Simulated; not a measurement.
Re2+, 73 electrons, occupied as [Kr] 4d10 4f14 5s1 5p6 5d5 5f1 (not the ground configuration). Method: Dirac Kohn-Sham, LDA (Slater exchange, VWN5 correlation), spin-unpolarised, spherical densities, finite nucleus; open shells are shared between the two j in proportion to 2j + 1; Fermi nuclear charge, rms radius 5.3698 fm; computed with a radial shooting solver on a logarithmic mesh with Libxc functionals.

Normalised radial functions P(r) = r R(r) (large component), r in bohr:

r          4f5/2   4f7/2
0.002434  0.0000  0.0000
0.003352  0.0000  0.0000
0.004654  0.0000  0.0000
0.006409  0.0000  0.0000
0.008826  0.0001  0.0001
0.01215   0.0002  0.0002
0.01687   0.0007  0.0006
0.02324   0.0021  0.0019
0.032     0.0063  0.0057
0.04407   0.0180  0.0165
0.06117   0.0493  0.0462
0.08424   0.1218  0.1157
0.116     0.2706  0.2600
0.1598    0.5279  0.5120
0.2218    0.8875  0.8678
0.3054    1.2158  1.1979
0.4206    1.3438  1.3343
0.5792    1.1881  1.1900
0.8041    0.8291  0.8394
1.107     0.4559  0.4680
1.525     0.1887  0.1973
2.1       0.0549  0.0588
2.915     0.0095  0.0105
4.015     0.0009  0.0010
5.529     0.0000  0.0000
7.613     0.0000  0.0000
10.57     0.0000  0.0000
14.55     0.0000  0.0000

4f5/2: eigenvalue -72.401 eV, 0 radial nodes, <r> = 0.572 bohr, 90 % of the charge inside 0.938 bohr. 4f7/2: eigenvalue -69.868 eV, 0 radial nodes, <r> = 0.580 bohr, 90 % of the charge inside 0.952 bohr.

The run behind this took 0.26 s on one thread (processor not recorded).
